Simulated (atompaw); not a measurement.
## PBE PAW (atompaw) dataset for Co, scalar-relativistic all-electron reference.

The input file (atompaw 4.2.0.5):

```
Co 27
GGA-PBE scalarrelativistic loggrid 1500 logderivrange -3 5 201
4 4 3 0 0 0
4 1 0
3 2 7
0 0 0
c
c
c
v
c
c
v
v
2
3.00 2.95 2.10 2.40
y
0.2
n
y
0.8
n
y
0.85
n
custom polynom vanderbiltortho sinc
bessel
3.00
1.95
3.00
3.00
1.55
1.55
PWSCFOUT
UPFDX 0.0125d0 UPFXMIN -7.d0 UPFZMESH 27.d0
END
```

Command:

```bash
atompaw < Co.input > Co.log
```

Resulting log (summary file):

```
Completed calculations for Co (AE)

 Exchange-correlation type: GGA, Perdew-Burke-Ernzerhof

 Radial integration grid is logarithmic
 r0 =   3.0804019E-04 h =   8.3170852E-03   n =      1500 rmax =   8.0000000E+01

 Scalar relativistic calculation

 AEatom converged in  44 iterations
   nz     =  27.00
   delta  =       6.537758095221E-17

 All Electron Orbital energies:
  n  l      occupancy      energy
  1  0      2.0000000E+00 -5.5808261E+02
  2  0      2.0000000E+00 -6.6075544E+01
  3  0      2.0000000E+00 -7.5266059E+00
  4  0      2.0000000E+00 -4.0204403E-01
  2  1      6.0000000E+00 -5.6589653E+01
  3  1      6.0000000E+00 -4.8242030E+00
  4  1      0.0000000E+00 -9.3825735E-02
  3  2      7.0000000E+00 -6.0299645E-01

 Total energy
   Total                    :    -2786.29196428566411

 ---
 Completed calculations for Co (SC)

 Exchange-correlation type: GGA, Perdew-Burke-Ernzerhof

 Radial integration grid is logarithmic
 r0 =   3.0804019E-04 h =   8.3170852E-03   n =      1500 rmax =   8.0000000E+01

 Scalar relativistic calculation

 SCatom converged in   1 iterations
   nz     =  27.00
   delta  =       2.975786289037E-17

 Valence Electron Orbital energies:
  n  l      occupancy      energy
   4  0      2.0000000E+00 -4.0204404E-01
   4  1      0.0000000E+00 -9.3825735E-02
   3  2      7.0000000E+00 -6.0299645E-01

 Total energy
   Total                    :    -2786.29196428580508
   Valence                  :     -161.44792567234944

 PAW parameters:
       lmax =            2
         rc =    3.0192150511657183
        irc =         1106
   rc_shape =    2.9694032270603876
    rc_vloc =    2.1113305666029571
    rc_core =    2.4118881162259869
   Vloc: truncated form - Vps(r)=A.sin(qr)/r for r<rc
   Projector type: polynomial pseudization + Vanderbilt ortho.
   Sinc^2 compensation charge shape zeroed at   2.9694E+00

 Number of basis functions     6
 No.   n  nodes  l      Energy         Cp coeff         Occ
  1    4    3    0   -0.4020440E+00 -0.3179541E+01  0.2000000E+01
  2  999    4    0    0.2000000E+00 -0.3434187E+00  0.0000000E+00
  3    4    2    1   -0.9382573E-01  0.1040149E+04  0.0000000E+00
  4  999    3    1    0.8000000E+00  0.1974889E+02  0.0000000E+00
  5    3    0    2   -0.6029964E+00 -0.4871524E+01  0.7000000E+01
  6  999    1    2    0.8500000E+00 -0.2582516E+02  0.0000000E+00

 Eigenvalues of overlap operator (in the basis of projectors):
    1        1.45755585E-02
    2        1.44538787E-01
    3        3.00864642E+00
    4        1.00324657E+01
    5        1.29449502E+02
    6        2.92008517E+02

 Orbital leakage outside PAW augmentation regions
   orb  is_core?  %out_of_sphere
   1 0    T          -0.00
   2 0    T           0.00
   3 0    T           0.00
   4 0    F          39.06
   2 1    T          -0.00
   3 1    T           0.01
   4 1    F          73.55
   3 2    F           1.58

 Summary of PAW energies
   Total valence energy     :   -161.44792958074873
   Smooth energy            :     19.26934104785595
   One center               :   -180.71727062860469
   Smooth kinetic           :     24.12204173283915
   Vloc energy              :     -0.54803719391387
   Smooth exch-corr         :     -4.71089361725819
   One-center xc            :   -113.91155370710027
```

The run took about 7.3 s on one core of a shared server CPU.
